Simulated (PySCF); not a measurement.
Isomers of C7H13OP.

All values: PBE0/pcSseg-1 (PySCF) at GFN2-xTB geometries, gas phase, one conformer each.

(1) Rank by the lowest IAO charge on any atom, highest value first.
A. `[CH3:1][CH2:2][C:3]1=[CH:4][CH2:5][P@:6]([CH3:7])(=[O:8])[CH2:9]1` with C1–C2–C3–C4 7°, C3–C4–C5–P6 -17°, C4–C5–P6–C7 -85°, C5–P6–C9–C3 -23°, C2–C3–C9–P6 -163°
B. `[CH3:1][C:2](=[O:3])[P:4]([CH3:5])[CH:6]1[CH2:7][CH2:8][CH2:9]1` with C1–C2–P4–C5 179°, C2–P4–C6–C7 167°, P4–C6–C7–C8 132°, C6–C7–C8–C9 -12°, C7–C8–C9–C6 12°, P4–C6–C9–C8 -129°
C. `[CH3:1][P:2]([CH3:3])(=[O:4])[C:5]1=[CH:6][CH2:7][CH2:8][CH2:9]1` with C1–P2–C5–C6 123°, C5–C6–C7–C8 12°, C6–C7–C8–C9 -20°, C7–C8–C9–C5 20°, P2–C5–C9–C8 168°
D. `[CH3:1][O:2][C:3]1=[C:4]([CH3:5])[P:6]1[CH:7]([CH3:8])[CH3:9]` with C1–O2–C3–C4 170°, C4–P6–C7–C8 142°

(2) Rank by the highest Hirshfeld charge on any atom, lowest value first.
A. `[CH3:1][O:2][C:3]1=[C:4]([CH3:5])[P:6]1[CH:7]([CH3:8])[CH3:9]` with C1–O2–C3–C4 170°, C4–P6–C7–C8 142°
B. `[CH3:1][CH2:2][P:3]1[CH2:4][CH2:5][C:6](=[O:7])[CH2:8][CH2:9]1` with C1–C2–P3–C4 174°, C2–P3–C4–C5 -162°, P3–C4–C5–C6 65°, C4–C5–C6–O7 119°, C5–C6–C8–C9 61°
C. `[CH3:1][CH:2]([CH3:3])[C:4]1=[CH:5][CH2:6][P@@H:7](=[O:8])[CH2:9]1` with C1–C2–C4–C5 12°, C4–C5–C6–P7 19°, C5–C6–P7–O8 -152°, C6–P7–C9–C4 26°, C2–C4–C9–P7 161°
D. `[CH3:1][P:2]([CH3:3])(=[O:4])[C:5]1=[CH:6][CH2:7][CH2:8][CH2:9]1` with C1–P2–C5–C6 123°, C5–C6–C7–C8 12°, C6–C7–C8–C9 -20°, C7–C8–C9–C5 20°, P2–C5–C9–C8 168°
E. `[CH:1]#[C:2][CH2:3][P@@:4]([CH3:5])(=[O:6])[CH:7]([CH3:8])[CH3:9]` with C2–C3–P4–C5 60°, C3–P4–C7–C8 -63°
F. `[CH:1]#[C:2][CH2:3][P:4]([CH3:5])[CH2:6][CH2:7][O:8][CH3:9]` with C2–C3–P4–C5 170°, C3–P4–C6–C7 -164°, P4–C6–C7–O8 -40°, C6–C7–O8–C9 171°

(3) Rank by LUMO energy, highest first.
A. `[CH3:1][C:2](=[O:3])[P:4]([CH3:5])[CH:6]1[CH2:7][CH2:8][CH2:9]1` with C1–C2–P4–C5 179°, C2–P4–C6–C7 167°, P4–C6–C7–C8 132°, C6–C7–C8–C9 -12°, C7–C8–C9–C6 12°, P4–C6–C9–C8 -129°
B. `[CH3:1][CH2:2][P:3]1[CH2:4][CH2:5][C:6](=[O:7])[CH2:8][CH2:9]1` with C1–C2–P3–C4 174°, C2–P3–C4–C5 -162°, P3–C4–C5–C6 65°, C4–C5–C6–O7 119°, C5–C6–C8–C9 61°
C. `[CH:1]#[C:2][CH2:3][P@@:4]([CH3:5])(=[O:6])[CH:7]([CH3:8])[CH3:9]` with C2–C3–P4–C5 60°, C3–P4–C7–C8 -63°
D. `[CH3:1][CH:2]([CH3:3])[C:4]1=[CH:5][CH2:6][P@@H:7](=[O:8])[CH2:9]1` with C1–C2–C4–C5 12°, C4–C5–C6–P7 19°, C5–C6–P7–O8 -152°, C6–P7–C9–C4 26°, C2–C4–C9–P7 161°
E. `[CH3:1][P:2]([CH3:3])(=[O:4])[C:5]1=[CH:6][CH2:7][CH2:8][CH2:9]1` with C1–P2–C5–C6 123°, C5–C6–C7–C8 12°, C6–C7–C8–C9 -20°, C7–C8–C9–C5 20°, P2–C5–C9–C8 168°
F. `[CH3:1][C:2]1=[C:3]([CH3:4])[CH2:5][P:6]([CH3:7])(=[O:8])[CH2:9]1` with C2–C3–C5–P6 -19°, C3–C5–P6–C7 -82°, C5–P6–C9–C2 -25°, C1–C2–C9–P6 -162°

Results:

(1) D (-0.429 e), B (-0.605 e), A (-0.919 e), C (-0.939 e).

(2) A (+0.088 e), F (+0.159 e), B (+0.169 e), C (+0.414 e), D (+0.431 e), E (+0.445 e).

(3) C (0.70 eV), F (0.38 eV), D (0.06 eV), E (-0.14 eV), B (-0.46 eV), A (-0.72 eV).

All values together:

```json
{"SMILES": "CC1=C(C)CP(C)(=O)C1", "μ (D)": "4.52", "HOMO (eV)": "-6.94", "LUMO (eV)": "0.38", "lowest IAO charge (e)": "-0.920 (O)", "highest IAO charge (e)": "+1.534 (P)", "lowest Hirshfeld charge (e)": "-0.418 (O)", "highest Hirshfeld charge (e)": "+0.438 (P)"}
{"SMILES": "CC(=O)P(C)C1CCC1", "μ (D)": "2.31", "HOMO (eV)": "-6.47", "LUMO (eV)": "-0.72", "lowest IAO charge (e)": "-0.605 (C)", "highest IAO charge (e)": "+0.408 (P)", "lowest Hirshfeld charge (e)": "-0.219 (O)", "highest Hirshfeld charge (e)": "+0.130 (P)"}
{"SMILES": "C#CC[P@@](C)(=O)C(C)C", "μ (D)": "3.44", "HOMO (eV)": "-7.39", "LUMO (eV)": "0.70", "lowest IAO charge (e)": "-0.929 (O)", "highest IAO charge (e)": "+1.522 (P)", "lowest Hirshfeld charge (e)": "-0.402 (O)", "highest Hirshfeld charge (e)": "+0.445 (P)"}
{"SMILES": "CCP1CCC(=O)CC1", "μ (D)": "2.64", "HOMO (eV)": "-6.89", "LUMO (eV)": "-0.46", "lowest IAO charge (e)": "-0.435 (C)", "highest IAO charge (e)": "+0.466 (P)", "lowest Hirshfeld charge (e)": "-0.239 (O)", "highest Hirshfeld charge (e)": "+0.169 (C)"}
{"SMILES": "COC1=C(C)P1C(C)C", "μ (D)": "1.09", "HOMO (eV)": "-5.83", "LUMO (eV)": "0.59", "lowest IAO charge (e)": "-0.429 (C)", "highest IAO charge (e)": "+0.363 (P)", "lowest Hirshfeld charge (e)": "-0.127 (C)", "highest Hirshfeld charge (e)": "+0.088 (P)"}
{"SMILES": "C=C[P@](=O)(CC)C(=C)C", "μ (D)": "3.36", "HOMO (eV)": "-7.50", "LUMO (eV)": "-0.72", "lowest IAO charge (e)": "-0.932 (O)", "highest IAO charge (e)": "+1.508 (P)", "lowest Hirshfeld charge (e)": "-0.387 (O)", "highest Hirshfeld charge (e)": "+0.432 (P)"}
{"SMILES": "C=C[P@@](C)(=O)C1CCC1", "μ (D)": "3.60", "HOMO (eV)": "-7.44", "LUMO (eV)": "-0.50", "lowest IAO charge (e)": "-0.933 (O)", "highest IAO charge (e)": "+1.521 (P)", "lowest Hirshfeld charge (e)": "-0.394 (O)", "highest Hirshfeld charge (e)": "+0.430 (P)"}
{"SMILES": "CC(C)C1=CC[P@@H](=O)C1", "μ (D)": "4.39", "HOMO (eV)": "-7.36", "LUMO (eV)": "0.06", "lowest IAO charge (e)": "-0.908 (O)", "highest IAO charge (e)": "+1.420 (P)", "lowest Hirshfeld charge (e)": "-0.409 (O)", "highest Hirshfeld charge (e)": "+0.414 (P)"}
{"SMILES": "CP(C)(=O)C1=CCCC1", "μ (D)": "4.18", "HOMO (eV)": "-7.31", "LUMO (eV)": "-0.14", "lowest IAO charge (e)": "-0.939 (O)", "highest IAO charge (e)": "+1.547 (P)", "lowest Hirshfeld charge (e)": "-0.414 (O)", "highest Hirshfeld charge (e)": "+0.431 (P)"}
{"SMILES": "CCC1=CC[P@](C)(=O)C1", "μ (D)": "4.39", "HOMO (eV)": "-7.22", "LUMO (eV)": "0.24", "lowest IAO charge (e)": "-0.919 (O)", "highest IAO charge (e)": "+1.530 (P)", "lowest Hirshfeld charge (e)": "-0.417 (O)", "highest Hirshfeld charge (e)": "+0.440 (P)"}
{"SMILES": "C#CCP(C)CCOC", "μ (D)": "1.94", "HOMO (eV)": "-6.43", "LUMO (eV)": "1.08", "lowest IAO charge (e)": "-0.610 (C)", "highest IAO charge (e)": "+0.528 (P)", "lowest Hirshfeld charge (e)": "-0.170 (C)", "highest Hirshfeld charge (e)": "+0.159 (P)"}
{"SMILES": "CC[P@@]1(=O)C=C(C)CC1", "μ (D)": "4.84", "HOMO (eV)": "-7.27", "LUMO (eV)": "-0.32", "lowest IAO charge (e)": "-0.921 (O)", "highest IAO charge (e)": "+1.513 (P)", "lowest Hirshfeld charge (e)": "-0.411 (O)", "highest Hirshfeld charge (e)": "+0.423 (P)"}
```

Conformers: `[CH3:1][C:2]1=[C:3]([CH3:4])[CH2:5][P:6]([CH3:7])(=[O:8])[CH2:9]1` with C2–C3–C5–P6 -19°, C3–C5–P6–C7 -82°, C5–P6–C9–C2 -25°, C1–C2–C9–P6 -162°; `[CH3:1][C:2](=[O:3])[P:4]([CH3:5])[CH:6]1[CH2:7][CH2:8][CH2:9]1` with C1–C2–P4–C5 179°, C2–P4–C6–C7 167°, P4–C6–C7–C8 132°, C6–C7–C8–C9 -12°, C7–C8–C9–C6 12°, P4–C6–C9–C8 -129°; `[CH:1]#[C:2][CH2:3][P@@:4]([CH3:5])(=[O:6])[CH:7]([CH3:8])[CH3:9]` with C2–C3–P4–C5 60°, C3–P4–C7–C8 -63°; `[CH3:1][CH2:2][P:3]1[CH2:4][CH2:5][C:6](=[O:7])[CH2:8][CH2:9]1` with C1–C2–P3–C4 174°, C2–P3–C4–C5 -162°, P3–C4–C5–C6 65°, C4–C5–C6–O7 119°, C5–C6–C8–C9 61°; `[CH3:1][O:2][C:3]1=[C:4]([CH3:5])[P:6]1[CH:7]([CH3:8])[CH3:9]` with C1–O2–C3–C4 170°, C4–P6–C7–C8 142°; `[CH2:1]=[CH:2][P@:3](=[O:4])([CH2:5][CH3:6])[C:7](=[CH2:8])[CH3:9]` with C1–C2–P3–O4 0°, C2–P3–C5–C6 -177°, C2–P3–C7–C8 58°; `[CH2:1]=[CH:2][P@@:3]([CH3:4])(=[O:5])[CH:6]1[CH2:7][CH2:8][CH2:9]1` with C1–C2–P3–C4 -127°, C2–P3–C6–C7 -173°, P3–C6–C7–C8 125°, C6–C7–C8–C9 -10°, C7–C8–C9–C6 10°, P3–C6–C9–C8 -125°; `[CH3:1][CH:2]([CH3:3])[C:4]1=[CH:5][CH2:6][P@@H:7](=[O:8])[CH2:9]1` with C1–C2–C4–C5 12°, C4–C5–C6–P7 19°, C5–C6–P7–O8 -152°, C6–P7–C9–C4 26°, C2–C4–C9–P7 161°; `[CH3:1][P:2]([CH3:3])(=[O:4])[C:5]1=[CH:6][CH2:7][CH2:8][CH2:9]1` with C1–P2–C5–C6 123°, C5–C6–C7–C8 12°, C6–C7–C8–C9 -20°, C7–C8–C9–C5 20°, P2–C5–C9–C8 168°; `[CH3:1][CH2:2][C:3]1=[CH:4][CH2:5][P@:6]([CH3:7])(=[O:8])[CH2:9]1` with C1–C2–C3–C4 7°, C3–C4–C5–P6 -17°, C4–C5–P6–C7 -85°, C5–P6–C9–C3 -23°, C2–C3–C9–P6 -163°; `[CH:1]#[C:2][CH2:3][P:4]([CH3:5])[CH2:6][CH2:7][O:8][CH3:9]` with C2–C3–P4–C5 170°, C3–P4–C6–C7 -164°, P4–C6–C7–O8 -40°, C6–C7–O8–C9 171°; `[CH3:1][CH2:2][P@@:3]1(=[O:4])[CH:5]=[C:6]([CH3:7])[CH2:8][CH2:9]1` with C1–C2–P3–O4 -57°, C2–P3–C5–C6 97°, C5–C6–C8–C9 18°, C6–C8–C9–P3 -24°, C2–P3–C9–C8 -88°.

Time and hardware: 12 timed runs behind this (PBE0/pcSseg-1 NMR shielding; inputs of 22 atoms) took 40 s to 2.3 min of wall time each (median 58 s), on one thread of various Arm Neoverse and Intel Xeon processors (where recorded). Some hosts were shared with other jobs, which can slow a run.
